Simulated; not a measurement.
Reactions of `C=C[SiH2]C=N`.

Computed with an electronic-structure code on PBE0-D4/def2-TZVP structures; ΔE is electronic, products minus reactants. CBS: MP2 limit from def2 TZ/QZ plus the TZ coupled-cluster correction, frozen cores. This one scheme is used for every species. Functionals use def2-TZVPP. For Se outer-core shells are correlated without core-valence functions, which leaves a few kJ/mol of doubt a bond. Scalar relativity is left out up to krypton. Each species was taken in one conformer, which may not be the lowest.

```json
{"reaction": "`C=C[SiH2]C=N` + `N[SiH3]` → `C=C[SiH2]N[SiH3]` + `C=N`", "CCSD(T)/CBS(def2) (kcal/mol)": "-17.9"}
{"reaction": "`C=C[SiH2]C=N` → `C=CC=N` + `[SiH2]`", "CCSD(T)/CBS(def2) (kcal/mol)": "?"}
{"reaction": "`C=C[SiH2]C=N` + `[CH3][AlH][C](=O)S` → `C=C[SiH2]C(=O)S` + `[CH3][AlH][CH]=N`", "CCSD(T)/CBS(def2) (kcal/mol)": "1.0"}
{"reaction": "`C=C[SiH2]C=N` + `BN` → `BN[SiH2]C=C` + `C=N`", "CCSD(T)/CBS(def2) (kcal/mol)": "-13.6"}
{"reaction": "`C=C[SiH2]C=N` + NH₃ → `N=C[SiH2]N` + `C=C`", "CCSD(T)/CBS(def2) (kcal/mol)": "?"}
{"reaction": "`C=C[SiH2]C=N` + H₂O → `N=C[SiH2]O` + `C=C`", "CCSD(T)/CBS(def2) (kcal/mol)": "-23.0"}
{"reaction": "`C=C[SiH2]C=N` + `N[SiH](Cl)Cl` → `C=C[SiH2]N[SiH](Cl)Cl` + `C=N`", "CCSD(T)/CBS(def2) (kcal/mol)": "-17.8"}
{"reaction": "`C=C[SiH2]C=N` + H₂Se → `N=C[SiH2][SeH]` + `C=C`", "CCSD(T)/CBS(def2) (kcal/mol)": "-15.6"}
{"reaction": "`C=C[SiH2]C=N` → `C[SiH](C)C#N`", "CCSD(T)/CBS(def2) (kcal/mol)": "-48.4"}
{"reaction": "`C=C[SiH2]C=N` + `BN(C)[SiH3]` → `C[SiH2]C=N` + `BN([SiH3])C=C`", "CCSD(T)/CBS(def2) (kcal/mol)": "?"}
```

Task: Fill in the missing values. (Best estimate.)

Result: The calculation gave: `C=C[SiH2]C=N` → `C=CC=N` + `[SiH2]`: +55.8 kcal/mol; `C=C[SiH2]C=N` + NH₃ → `N=C[SiH2]N` + `C=C`: -11.2 kcal/mol; `C=C[SiH2]C=N` + `BN(C)[SiH3]` → `C[SiH2]C=N` + `BN([SiH3])C=C`: -7.7 kcal/mol.

Largest T1 diagnostic: 0.016, for `[CH3][AlH][C](=O)S`.

Wall times of runs on species here (3 to 14 atoms): PBE0-D4/def2-TZVPP single point (24 runs), 0.2 to 5.5 s each on 2 to 4 threads, plus one NVIDIA H100 GPU for 2 of the runs; PBE0-D4/def2-TZVP vibrational analysis (19 runs), 0.8 s to 5 min each on 2 to 4 threads, plus one NVIDIA H100 GPU for one of the runs. They ran on various AMD EPYC, Arm Neoverse and Intel Xeon processors (where recorded). Some hosts and some GPUs were shared with other jobs. The program was a development build.
